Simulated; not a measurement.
S14+, configuration [He]. Method: scalar-relativistic Kohn-Sham, BLYP, spin-polarised, spherical densities, finite nucleus; Fermi nuclear charge, rms radius 3.2611 fm; computed with a radial shooting solver on a logarithmic mesh with Libxc functionals.

Normalised radial functions P(r) = r R(r), r in bohr:

```
   r/bohr * 1s (the largest magnitude, 2.91, reaches the edge; | marks zero)
 0.006225 |             *
 0.007247 |               *
 0.008437 |                 *
 0.009822 |                   *
  0.01143 |                      *
  0.01331 |                         *
   0.0155 |                            *
  0.01804 |                               *
    0.021 |                                   *
  0.02445 |                                       *
  0.02846 |                                          *
  0.03314 |                                              *
  0.03858 |                                                 *
  0.04491 |                                                   *
  0.05228 |                                                     *
  0.06086 |                                                      *
  0.07085 |                                                      *
  0.08249 |                                                    *
  0.09603 |                                                 *
   0.1118 |                                            *
   0.1301 |                                       *
   0.1515 |                                *
   0.1764 |                         *
   0.2053 |                  *
    0.239 |            *
   0.2783 |        *
    0.324 |    *
   0.3771 |  *
```

1s: eigenvalue -3128.5 eV, 0 radial nodes, <r> = 0.0957 bohr, 90 % of the charge inside 0.171 bohr.

Cost: the calculation behind this needed 0.05 s (wall time) on one thread (processor not recorded).
